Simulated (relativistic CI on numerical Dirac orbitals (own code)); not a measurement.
# Radial parameters of Mt10+

Method of calculation: Dirac-Coulomb-Breit CI, KLI orbitals optimised for each configuration, model QED (radiative potential, 1s self-energy scaled to tabulated hydrogen-like ionisation energies), unscaled Slater integrals (own radial code, finite nucleus).

Slater integrals F^k, G^k are unscaled and averaged over j, outside the closed core [Xe] 4f14 5d10; ζ comes from projecting the Hamiltonian with its Breit term on Σ l·s of the shell.

- 5f13.6s2.6p6: ζ(5f) = 11187 cm⁻¹; <r>(5f) = 0.7529, <r^2>(5f) = 0.6557 (bohr units).
- 5f14.6s2.6p5: ζ(6p) = 212500 cm⁻¹; <r>(6p) = 1.159, <r^2>(6p) = 1.5 (bohr units).
- 5f13.6s2.6p5.6d: ζ(5f) = 11132, F^2(5f,6p) = 84327, G^2(5f,6p) = 43206, G^4(5f,6p) = 34407, ζ(6p) = 217850, F^2(5f,6d) = 57731, F^4(5f,6d) = 30726, G^1(5f,6d) = 20504, G^3(5f,6d) = 19190, G^5(5f,6d) = 15771, F^2(6p,6d) = 77845, G^1(6p,6d) = 86838, G^3(6p,6d) = 56132, ζ(6d) = 13648 cm⁻¹; <r>(5f) = 0.7507, <r^2>(5f) = 0.6516, <r>(6p) = 1.149, <r^2>(6p) = 1.474, <r>(6d) = 1.431, <r^2>(6d) = 2.277 (bohr units).

Averages of the first 10 configurations, taken without configuration mixing, which lowers the lowest level and can move excited configurations by several eV; other configurations of the list can lie among them:

```tsv
Configuration	Parity	States	Average energy above the lowest level (eV)
5f13.6s2.6p6	odd	14	15.3
5f14.6s2.6p5	odd	6	13.3
5f13.6s2.6p5.6d	even	840	78.0
5f14.6s.6p6	even	2	79.9
5f13.6s2.6p5.6f	odd	1176	127.7
5f12.6s2.6p6.6d	even	910	83.0
5f13.6s.6p6.6d	odd	280	145.7
5f13.6s2.6p5.7s	even	168	94.5
5f12.6s2.6p6.5g	even	1638	152.6
5f12.6s2.6p6.7s	even	182	100.4
```

The run behind this took 0.98 s (wall time) on one thread of Intel Xeon 6975P-C (Granite Rapids). The host was shared, so the time is rough.
